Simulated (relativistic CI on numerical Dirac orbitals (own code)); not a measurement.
Cubic crystal-field splitting of Md²⁺ by operator equivalents

Problem. Md²⁺ (5f13) sits in a cubic field with the Wybourne parameters B⁴₀ = -1830 and B⁶₀ = -250 cm⁻¹. Find the levels of its ground J multiplet, neglecting the mixing with the other J.

Working.
1. One f hole has the ground level ²F7/2 with g_J = 8/7 and the Stevens factors β = −2/1155 and γ = 4/27027.
2. Stevens form: B₄ = β B⁴₀/8 = 0.3961 and B₆ = γ B⁶₀/16 = -0.00231 cm⁻¹, in H = B₄(O₄⁰ + 5O₄⁴) + B₆(O₆⁰ − 21O₆⁴).
3. For J = 7/2 the eigenvalues are E(Γ6) = 840B₄ − 25200B₆ = 391.0, E(Γ7) = −1080B₄ − 15120B₆ = -392.8 and E(Γ8) = 120B₄ + 20160B₆ = 0.9 cm⁻¹.
4. Order and energies above the lowest: Γ7 0.0, Γ8 393.7, Γ6 783.8 cm⁻¹. A Γ7 ground doublet has the isotropic |g| = 3.429.

Check. Diagonalising spin-orbit coupling (free-ion gap 15728 cm⁻¹, from a Dirac-Coulomb-Breit calculation) and field together in all 14 states gives Γ7 0.0, Γ8 389.9, Γ6 785.3 cm⁻¹, with |g| = 3.442. The other multiplet starts at 15775 cm⁻¹; the differences from the hand values come from J mixing and grow with the ratio of the field to that gap.
